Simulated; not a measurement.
Reactions of `N[SiH](Cl)N[SiH3]`.

Computed with an electronic-structure code on PBE0-D4/def2-TZVP structures; ΔE is electronic, products minus reactants. CCSD(T)/CBS adds triple-zeta CCSD(T) − MP2 to the extrapolated MP2 energy (def2 sets, frozen cores). This one scheme is used for every species. Elements past krypton have def2 core potentials. For In outer-core shells are correlated without core-valence functions, which leaves a few kJ/mol of doubt a bond. Each species was taken in one conformer, which may not be the lowest.

Question: Order these by ΔE at CCSD(T)/CBS, lowest first. (Best estimate.)
A. `N[SiH](Cl)N[SiH3]` + `O[SiH](S)Cl` → `[SiH3]O[SiH](S)Cl` + `N[SiH](N)Cl`
B. `N[SiH](Cl)N[SiH3]` + `[CH3][InH2]` → `[SiH3][CH2][InH2]` + `N[SiH](N)Cl`
C. `N[SiH](Cl)N[SiH3]` + HCl → `N[SiH](Cl)Cl` + `N[SiH3]`
D. `N[SiH](Cl)N[SiH3]` + `C=N` → `C=N[SiH](N)Cl` + `N[SiH3]`
E. `N[SiH](Cl)N[SiH3]` + `C=CCO` → `C=CCO[SiH3]` + `N[SiH](N)Cl`
F. `N[SiH](Cl)N[SiH3]` + NH₃ → `N[SiH](N)Cl` + `N[SiH3]`

Answer: A (-48.7 kJ/mol), E (-28.9 kJ/mol), C (-18.6 kJ/mol), F (+13.2 kJ/mol), D (+31.7 kJ/mol), B (+41.0 kJ/mol).

Largest T1 diagnostic: 0.013, for `[SiH3][CH2][InH2]`.

Wall times of runs on species here (2 to 13 atoms): PBE0-D4/def2-TZVP relaxation (14 runs), 0.65 s to 4.2 min each; PBE0-D4/def2-TZVP vibrational analysis (12 runs), 1.5 s to 3.3 min each. They ran on 2 to 4 threads of various AMD EPYC and Arm Neoverse processors (where recorded). Some hosts were shared, and the program was a development build.
